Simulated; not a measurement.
Nb+, configuration [Ar] 3d10 4p6 4d4 4f2 (not the ground configuration). Method: scalar-relativistic Kohn-Sham, AM05, spin-polarised, spherical densities, point nucleus; open shells are filled with parallel spins first (spin-orbit coupling, left out, can overturn this in heavy ions); computed with a radial shooting solver on a logarithmic mesh with Libxc functionals.

Normalised radial functions P(r) = r R(r), r in bohr:

```
   r/bohr * 3p down, o 4s down (the largest magnitude, 1.62, reaches the edge; | marks zero, & curves that meet)
 0.004887                             * o
 0.006623                             |* o
 0.009048                             |* o
  0.01226                             | * o
  0.01675                             |  *o
   0.0227                             |   &
  0.03102                             |  o   *
  0.04204                             |o        *
  0.05743                           o |            *
  0.07783                        o    |              *
   0.1055                       o     |             *
   0.1441                         o   |      *
   0.1953                       *     |o
   0.2668         *                   |       o
   0.3616  *                          |         o
    0.494     *                       |  o
   0.6695              *     o        |
   0.9146           o           *     |
     1.24             o              *|
     1.68                    o        *
    2.295                          o  *
    3.111                            o*
    4.249                             &
    5.759                             &
    7.868                             &
    10.66                             &
    14.57                             &
    19.74                             &
```

3p down: eigenvalue -375.09 eV, 1 radial node at r = 0.171 bohr, <r> = 0.446 bohr, 90 % of the charge inside 0.674 bohr. 4s down (empty): eigenvalue -81.177 eV, 3 radial nodes at r = 0.0458, 0.185, 0.530 bohr, <r> = 1.13 bohr, 90 % of the charge inside 1.63 bohr.

Run time: the run behind this took 0.29 s (wall time) on one thread (processor not recorded).
